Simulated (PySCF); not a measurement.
A GIAO shielding run with PySCF 2.14 (density fitting, non-relativistic, gas phase) on SMILES [SiH2]1[SiH2]C[Si@H](CCC)[SiH2]1, C4H16Si4:

```
$ OMP_NUM_THREADS=1 python probes_run.py task.json out

{"job": {"kind": "nmr", "xc": "PBE0", "basis": "pcSseg-1"}, "charge": 0, "multiplicity": 1}
C     -3.565685    -0.766470     0.221889
C     -2.069978    -0.571352    -0.002292
C     -1.677997     0.902141    -0.014906
Si     0.192950     1.186882    -0.277082
C      1.137808     0.561562     1.273278
Si     2.971480     0.072417     1.013340
Si     3.038190    -0.869383    -1.109647
Si     1.127853     0.047445    -2.084955
H     -3.866412    -0.344951     1.179292
H     -4.135086    -0.272032    -0.562701
H     -3.821325    -1.824205     0.218260
H     -1.522319    -1.091588     0.787728
H     -1.787505    -1.029917    -0.953297
H     -1.997563     1.360684     0.923479
H     -2.232679     1.406487    -0.808556
H      0.379301     2.651381    -0.334430
H      0.617094    -0.316596     1.659852
H      1.071927     1.307152     2.064865
H      3.373376    -0.774057     2.146835
H      3.779554     1.294714     1.133416
H      4.286255    -0.569891    -1.824212
H      3.023019    -2.339662    -1.071538
H      1.434314     0.945069    -3.207487
H      0.231692    -0.946069    -2.696646
```

Hardware: 1 thread of an Arm Neoverse V1, shared host. The job also computes population analyses, field gradients, ring-centre shieldings.

Question: How large is the calculation?

Answer: 96 electrons, 244 basis functions and 1360 auxiliary functions.

Question: How long does it take, and how much memory does it need?

Answer: 69 s of wall time, with 12 SCF cycles and 4 response iterations; peak memory 1.1 GiB. Times on a shared host scatter by some tens of per cent.
